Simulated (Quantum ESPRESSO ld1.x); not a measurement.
Task: These are the eigenvalues of the occupied orbitals of an atom or ion with whole-number occupations (Ry). All-electron calculation, Dirac Kohn-Sham, LDA (Slater exchange, Perdew-Zunger correlation), spin-unpolarised, spherical densities, point nucleus. Program: ld1.x of Quantum ESPRESSO 7.5.

orbital  eigenvalue
1s1/2      -8882.91
2s1/2      -1785.52
2p1/2      -1727.51
2p3/2      -1430.71
3s1/2      -560.407
3p1/2      -534.394
3p3/2      -464.899
3d3/2      -424.360
3d5/2      -410.319
4s1/2      -238.396
4p1/2      -226.742
4p3/2      -205.510
4d3/2      -187.412
4d5/2      -183.214
4f5/2      -161.138
4f7/2      -159.875

Which element is it, and in what charge state? The configuration may be excited. Open shells, if any, are shared by 2j + 1.

Result: Z = 93, neptunium, charge +45: Np45+ in [Kr] 4d10 4f2. The list shows which subshells hold electrons but not how many an open one holds; the 1s level, -4441.5 hartree, gives Z - s = 94.2 by -(Z - s)^2/2, which with screening and relativity narrows Z to a few neighbours, and the depths of the outer levels then fix element, charge and occupations together.

Time and hardware: the calculation behind this took 1.1 s on one thread (processor not recorded).
